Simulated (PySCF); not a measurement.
# Es: excitation energy

Es [Rn] 5f11 7s2 (high-spin determinant) → Es [Rn] 5f10 6d1 7s2 (high-spin determinant), as a difference of total energies. All numbers are calculated (PySCF 2.14, the spin-free X2C one-electron Hamiltonian (Gaussian nucleus), in cc-pVDZ-X2C (9s8p6d4f1g, 100 functions)). Correlated levels: valence: [Xe] 4f14 5d10 frozen. The calculations carry no spin-orbit coupling.

| method | excitation energy (eV) |
| --- | --- |
| UHF | 1.060 |
| MP2 (valence) | 3.578 |
| SCS-MP2 (valence) | 3.505 |
| CCSD (valence) | 2.748 |
| CCSD(T) (valence) | 2.851 |

Q: How much does correlation contribute at CCSD(T) (valence)?

A: 2.851 − (1.060) = 1.791 eV, measured against UHF.

A first-order spin-orbit estimate (lowest level to lowest level, LS coupling) adds 0.209 eV.

One determinant can mix LS terms or lose the atom's symmetry, so its energy needn't be that of a pure term.
